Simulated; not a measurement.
The numbers below are computed, except where a source is named.
Charge is removed step by step from the 5p down level of Ra16+, starting from [Kr] 4d10 4f14 5s2 5p(up 3, down 3) 5d4. Level of theory: non-relativistic Kohn-Sham, TPSS, spin-polarised, spherical densities, point nucleus; open shells are filled with parallel spins first (spin-orbit coupling, left out, can overturn this in heavy ions); meta-GGA in the generalised Kohn-Sham scheme; relativity is left out, which matters for an element this heavy (a radial shooting solver on a logarithmic mesh with Libxc functionals).

removed (e),E - E(0) (eV),eigenvalue (eV),E minus straight line (eV)
0,0.000,-421.67,0.000
0.25,106.23,-428.14,-2.429
0.5,214.07,-434.61,-3.239
0.75,323.53,-441.09,-2.429
1,434.61,-447.57,0.000

Removing the whole electron costs 434.61 eV by Delta-SCF, against 421.67 eV from minus the eigenvalue at the starting occupation. Slater's transition state (half an electron removed) gives 434.61 eV. Integrating minus the eigenvalue over the occupation (Janak's theorem) gives 434.61 eV. The mean slope of the eigenvalue, de/dn, is 25.9 eV per electron.

Timing: 5 timed runs behind this needed 0.23 s of wall time each, on one thread (processor not recorded).
